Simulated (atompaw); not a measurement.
**Building the PAW (atompaw) potential for Li (PBE, scalar-relativistic).**

atompaw 4.2.0.5 input, output lines left out:

```
Li 3
GGA-PBE scalarrelativistic loggrid 1500 logderivrange -6 5 276
2 2 0 0 0 0
2 0 0
2 1 1
0 0 0
v
v
v
1
3.00 2.65 1.95 2.15
n
y
3.62
n
custom rrkj gramschmidtortho besselshape
2 1 troulliermartins
0.65
3.00
3.00
3.00
```

All-electron outer shells of the reference configuration (PBE, scalar-relativistic, ld1.x):

```json
{"shell": "1s", "level (eV)": "-53.36", "outermost node (bohr)": "–", "outermost maximum (bohr)": "0.36"}
{"shell": "2s", "level (eV)": "-3.35", "outermost node (bohr)": "0.83", "outermost maximum (bohr)": "3.12"}
{"shell": "2p", "level (eV)": "-1.56", "outermost node (bohr)": "–", "outermost maximum (bohr)": "3.86"}
```

Q: Does the generator finish with these settings?

A: Yes, a potential is produced.

Q: Estimate the cutoffs (Ry, on a coarse ladder) from which the occupation-weighted sum of valence levels, in a spherical-Bessel basis at the reference potential, stays within 10 and 1 mRy of its value at 400 Ry.

A: 100 Ry and 140 Ry.

Q: What does a ghost test show?

A: No extra level below or beside the all-electron valence levels (s, p, d, f tested).

Q: Is the overlap operator S = 1 + Σ q|β⟩⟨β| positive definite (Bessel basis up to 400 Ry)?

A: Yes: its lowest eigenvalue is 0.48 (s channel).

Q: Which valence shell sets the plane-wave cutoff?

A: 1s: its level needs 120 Ry to come within 1 mRy, against 6 Ry for 2p.

Cost: the atompaw run behind this took 1.6 s (wall time) on one thread (processor not recorded).
